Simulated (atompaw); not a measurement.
## PBE PAW (atompaw) dataset for vanadium, scalar-relativistic all-electron reference.

```json
{"Element": "vanadium", "Generator": "atompaw 4.2.0.5", "Type": "PAW", "Functional": "PBE", "Relativity": "scalar-relativistic", "Frozen core": "[Ne]", "Valence charge": "13", "Reference configuration": "3s2 3p6 3d3 4s2 4p0", "Partial waves": "3s (bound): rc 1.10 bohr; 4s (bound): rc 2.60 bohr; 3p (bound): rc 1.65 bohr; 4p (bound, empty): rc 2.60 bohr; 3d (bound): rc 2.15 bohr; 3d channel at 1.7 Ry: rc 2.15 bohr; 4f channel at -0.2 Ry: rc 2.60 bohr", "Local potential": "bessel scheme, radius 1.80 bohr", "Core correction": "smooth core density matched at 2.00 bohr", "Augmentation charge": "sinc compensation charge, radius 2.05 bohr; PAW radius 2.60 bohr; waves and projectors: custom rrkj gramschmidtortho"}
```

All-electron outer shells of the reference configuration (PBE, scalar-relativistic, ld1.x):

```
shell  level (eV)  outermost node (bohr)  outermost maximum (bohr)
   2s     -602.64                   0.09                      0.26
   2p     -503.16                      –                      0.21
   3s      -70.24                   0.38                      0.82
   3p      -44.04                   0.35                      0.84
   3d       -5.16                      –                      0.90
   4s       -4.70                   1.17                      2.76
   4p       -1.44                   1.30                      3.63
```

(1) Estimate the cutoffs (Ry, on a coarse ladder) from which the occupation-weighted sum of valence levels, in a spherical-Bessel basis at the reference potential, stays within 10 and 1 mRy of its value at 400 Ry.

(2) Does the potential have ghost states?

(3) Is the overlap operator S = 1 + Σ q|β⟩⟨β| positive definite (Bessel basis up to 400 Ry)?

(4) Which valence shell sets the plane-wave cutoff?

Results:

(1) 35 Ry and 55 Ry.

(2) No extra level below or beside the all-electron valence levels (s, p, d, f tested).

(3) Yes: its lowest eigenvalue is 0.41 (s channel).

(4) 3s: its level needs 45 Ry to come within 1 mRy, against 30 Ry for 3p.

The atompaw run behind this took 4.9 s (wall time) on one thread (processor not recorded).
